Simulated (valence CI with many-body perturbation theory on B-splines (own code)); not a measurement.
# Mc⁴²⁺: input, log and results

Calculated by valence CI with perturbative core correlation (CI+MBPT): five valence electrons over a frozen Dirac-Fock core [Xe] 4f14, radial functions for each j: 7 s, 7 p, 8 d, 6 f, 4 g, 1 h, with the one-electron correlation potential Σ1 (screened to all orders), the two-electron term Σ2, the three-electron term Σ3, Breit, model QED; selected single and double excitations, second order for the rest (own B-spline code, finite nucleus).

Command, and the settings that its task file holds:

```sh
python run_cv.py task.json out
```

```
atom Mc  Z=115  mass_number=290  rms_radius_fm=6.1036
core [Xe] 4f14
valence 5d5
avg = 1
basis = M
breit = 1
cap = 40000
capref = 1200
cscale = 1
de = 0.0
dress = 0
eps = 2e-08
h = 0.27
hh = 1
l2 = 3
lcore = 6
maxit = 60
n2 = 5
natural = 1
nlev = 45
nno = [4, 4, 5, 4, 3, 1]
nroot = 26
nsp = [3, 3, 3, 2, 1, 0]
pt2 = 1
qed = 1
rpa = 1
s1 = 1
s2 = 1
s3 = 1
screen = 1
tol = 2e-05
```

Question: Roughly how long does this run take on one core of AMD EPYC 7B13 (Zen 3), and how much memory?

Answer: 4.8 min on 1 thread of AMD EPYC 7B13 (Zen 3) (shared host), peak memory 1.4 GiB.

Log. The first blocks belong to the next ion, which gives the ionisation energy. Fields: 2J, parity (1 odd), roots, reference size, generating configurations, candidates as configurations/state functions, variational space P, stored matrix elements, Davidson steps; e2 is the range of second-order energies in hartree. The first line gives the box (bohr), its intervals, the orbitals and the steps of their self-consistent field. Window is the range of levels sought, series limit the energy at which the first omitted orbital would enter, core excitation an estimate of the first excitation out of the core, left out the lowest levels not solved, and shifts from estimates the range by which levels moved from their first estimate, all in cm⁻¹.

```
rmax 4.4 intervals 58 orbitals 59 references ['5d5', '5d4 5f', '5d4 6s', '5d4 6p', '5d3 5f2'] scf 4 t 1.8
2J=0 par=0 roots 2 ref 7 generators 4 cand 2416/4473 P 1205/2203 nnz 0 it 4
2J=0 par=0 roots 2 ref 7 generators 10 cand 9031/22978 P 1800/3511 nnz 2e+06 it 5
   second order: generators 13 cand 11916/30119 e2 -0.00003 -0.00001
reference levels 626, estimated 37, window 1125472 1/cm; series limit 6625474, core excitation 1406839
2J=5 par=0 roots 10 ref 24 generators 12 cand 12967/429749 P 657/7998 nnz 1.3e+07 it 5
2J=5 par=0 roots 10 ref 24 generators 18 cand 14891/504291 P 1990/27179 nnz 1.3e+08 it 7
   second order: generators 35 cand 22925/843991 e2 -0.00060 -0.00031
2J=7 par=0 roots 7 ref 20 generators 9 cand 12964/478403 P 527/7982 nnz 1.5e+07 it 4
2J=7 par=0 roots 7 ref 20 generators 14 cand 17238/657006 P 1546/25033 nnz 1.3e+08 it 8
   second order: generators 26 cand 23296/964117 e2 -0.00067 -0.00047
2J=3 par=0 roots 7 ref 19 generators 9 cand 11287/290686 P 735/7994 nnz 1.4e+07 it 5
2J=3 par=0 roots 7 ref 19 generators 14 cand 17040/437033 P 2185/26573 nnz 1.2e+08 it 8
   second order: generators 28 cand 22676/624371 e2 -0.00030 -0.00019
2J=11 par=0 roots 3 ref 7 generators 7 cand 12649/423934 P 695/7950 nnz 1.4e+07 it 4
2J=11 par=0 roots 3 ref 7 generators 11 cand 13736/501727 P 1996/25639 nnz 1.3e+08 it 5
   second order: generators 21 cand 20404/885959 e2 -0.00023 -0.00022
2J=9 par=0 roots 5 ref 14 generators 9 cand 12854/472840 P 575/7978 nnz 1.5e+07 it 5
2J=9 par=0 roots 5 ref 14 generators 12 cand 14821/568057 P 1644/25169 nnz 1.3e+08 it 8
   second order: generators 22 cand 20935/952120 e2 -0.00058 -0.00036
2J=1 par=0 roots 4 ref 13 generators 8 cand 10999/155570 P 1183/7993 nnz 1.3e+07 it 5
2J=1 par=0 roots 4 ref 13 generators 14 cand 14140/199105 P 2822/20193 nnz 5.9e+07 it 5
   second order: generators 26 cand 21809/328313 e2 -0.00011 -0.00007
2J=13 par=0 roots 1 ref 3 generators 2 cand 7151/242316 P 685/8000 nnz 1.7e+07 it 4
2J=13 par=0 roots 1 ref 3 generators 5 cand 10772/335102 P 1513/18049 nnz 7.5e+07 it 5
   second order: generators 9 cand 14661/480448 e2 -0.00015 -0.00015
left out: unestimated 1738508, estimated none, shifts from estimates -147 to 14
operators 6.9
```

The Davidson iterations converged.

No measured spectrum was set against this ion. As an estimate, large intervals hold to a few tenths of a per cent, small ones and those within an open d or f shell to about a per cent. The list stops below the first excitations out of the core. Only levels of the ground parity were solved; by the run's estimate the other parity begins above the list, which can be wrong where configurations are misplaced. The start configuration was taken from a lighter ion of the sequence.

```yaml
Valence_energy: -316.1688 hartree
Ionisation_energy: 1587.8 eV
Reference_configurations_for_the_orbitals: 5d5, 5d4 5f, 5d4 6s, 5d4 6p, 5d3 5f2
Radial_orbitals: 59
Box_radius: 4.383 bohr
Largest_variational_space: 27179
Lowest_levels: (5d3/2^4 5d5/2) J=5/2 0, (5d3/2^3 5d5/2^2) J=5/2 [a] 337990, (5d3/2^3 5d5/2^2) J=7/2 [a] 368980, (5d3/2^3 5d5/2^2) J=3/2 [a] 373520, (5d3/2^3 5d5/2^2) J=11/2 377030, (5d3/2^3 5d5/2^2) J=9/2 389470, (5d3/2^3 5d5/2^2) J=5/2 [b] 399230, (5d3/2^3 5d5/2^2) J=7/2 [b] 410070, (5d3/2^3 5d5/2^2) J=1/2 411200, (5d3/2^3 5d5/2^2) J=3/2 [b] 460310, (5d3/2^2 5d5/2^3) J=5/2 [a] 703280, (5d3/2^2 5d5/2^3) J=7/2 [a] 728810, (5d3/2^2 5d5/2^3) J=11/2 733980, (5d3/2^2 5d5/2^3) J=9/2 [a] 737280 cm⁻¹
```

Levels are named by their leading jj configuration (3d3/2^4 stands for four electrons in 3d with j = 3/2), which in mixed levels can hold well under half, so a name can repeat and another be missing. Letters in brackets count levels of one name in rising energy.
